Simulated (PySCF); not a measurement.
C2H3O2 (SMILES [CH2]OC=O), doublet, geometry from GFN2-xTB.

Input for PySCF:
```python
from pyscf import gto, scf, cc

mol = gto.Mole()
mol.atom = '''
    C    -1.387308   -0.350689   -0.274487
    O    -0.183461   -0.826116    0.051808
    C     0.857811    0.008860    0.193223
    O     0.823262    1.201804    0.050604
    H    -1.524642    0.704611   -0.424825
    H    -2.163407   -1.081616   -0.367619
    H     1.746626   -0.577525    0.460726
'''
mol.basis = '3-21g'
mol.charge = 0
mol.spin = 1
mol.verbose = 3
mol.build()

mf = scf.UHF(mol)
mf.kernel()

mycc = cc.CCSD(mf, frozen=3)
mycc.kernel()
et = mycc.ccsd_t()
print('E(CCSD(T)) = %.10f' % (mycc.e_tot + et))
```

### Question
What SCF-reference HOMO energy does CCSD(T)/3-21G (PySCF) give?

### Answer
-9.43 eV

### Question
Give the SCF-reference Mulliken (on the basis functions themselves) charges in atom order at the level CCSD(T)/3-21G.

### Answer
C1 -0.09, O2 -0.70, C3 0.65, O4 -0.57, H5 0.24, H6 0.23, H7 0.24

### Question
What nuclear repulsion energy does CCSD(T)/3-21G give?

### Answer
115.3044 Eh

### Question
Give the number of basis functions at the level CCSD(T)/3-21G.

### Answer
42

### Question
What SCF-reference dipole moment does CCSD(T)/3-21G give?

### Answer
1.61 D

These values belong to the state on which the SCF converged, which isn't shown to be the lowest.
